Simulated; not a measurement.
Cost and result for the atomization energy of CH10BNSi2 (`C[SiH]([SiH3])BN`) (15 atoms, 14 bonds).

Z-matrix (Å, degrees):
```
C
Si 1 1.886
H 1 1.092 2 110.7
H 1 1.092 2 111.3 3 120.4
H 1 1.092 2 110.3 3 -119.5
Si 2 2.345 1 109.4 3 -177.3
B 2 2.015 1 113.1 3 62.2
H 2 1.499 1 109.2 3 -61.7
H 6 1.491 2 111.8 1 55.6
H 6 1.490 2 111.0 1 176.1
H 6 1.491 2 110.8 1 -64.3
N 7 1.387 2 121.5 1 -137.9
H 7 1.201 2 121.2 1 44.0
H 12 1.007 7 123.2 2 -177.7
H 12 1.007 7 123.5 2 2.1
```

Total charge 0; spin multiplicity 1. The geometry is a stationary point of PBE0-D4/def2-TZVP. It is one conformer, not always the lowest. Program: an electronic-structure code. All runs use 4 threads of an Arm Neoverse V2 on a shared host. Times are those of one run each, without the atoms' runs, and a repeat can differ threefold. Electronic energies, without spin–orbit coupling; frozen cores. CCSD(T)/CBS adds CCSD(T) − MP2 in def2-TZVPP to the MP2 limit, and its time is that of the two runs behind it. T1 = 0.013. B3LYP takes the VWN-RPA correlation (the form of Gaussian; ORCA's B3LYP/G).

CCSD(T)/CBS is a level of theory with its own doubt, some kJ/mol a heavy atom from the limit and from the frozen cores, so smaller differences don't rank the functionals.

| level | functions | wall time | atomization (kcal/mol) | difference from CCSD(T)/CBS | per bond |
| --- | --- | --- | --- | --- | --- |
| PBE-D4/def2-TZVPP (with forces) | 317 | 3.2 s | 1233.4 | 10.5 | 0.8 |
| PBE0-D4/def2-TZVPP | 317 | 4 s | 1223.3 | 0.4 | 0.0 |
| r2SCAN-D4/def2-TZVPP (with forces) | 317 | 6 s | 1226.6 | 3.7 | 0.3 |
| B3LYP-D4/def2-TZVPP (with forces) | 317 | 6.5 s | 1229.5 | 6.6 | 0.5 |
| B2PLYP/def2-TZVPP | 317 | 7.5 s | 1211.4 | -11.5 | -0.8 |
| ωB97X-V/def2-TZVPP | 317 | 11 s | 1232.5 | 9.6 | 0.7 |
| ωB97M-V/def2-TZVPP (with forces) | 317 | 16 s | 1228.3 | 5.4 | 0.4 |
| MP2/def2-QZVPP | 611 | 33 s | 1211.6 | -11.3 | -0.8 |
| CCSD(T)/def2-TZVPP | 317 | 16 min | 1193.3 | -29.6 | -2.1 |
| CCSD(T)/CBS(def2) | – | 17 min | 1222.9 | 0.0 | 0.0 |

The D4 term adds +12.0 kcal/mol with B3LYP and +6.4 kcal/mol with PBE0; it sums over pairs of atoms, weighted by their polarisabilities, and B3LYP, whose exchange is more repulsive, gets the larger term. In def2-TZVPP, CCSD(T) changes the Hartree–Fock value by +271.0 kcal/mol (the triples alone add +13.1 kcal/mol) and MP2 changes it by +271.7 kcal/mol; breaking electron pairs costs correlation energy, which Hartree–Fock lacks. From PBE to PBE0 (25 % exact exchange), in def2-TZVPP and without D4, the atomization energy moves by −9.1 kcal/mol: exact exchange takes away binding that semilocal exchange gives to molecules.
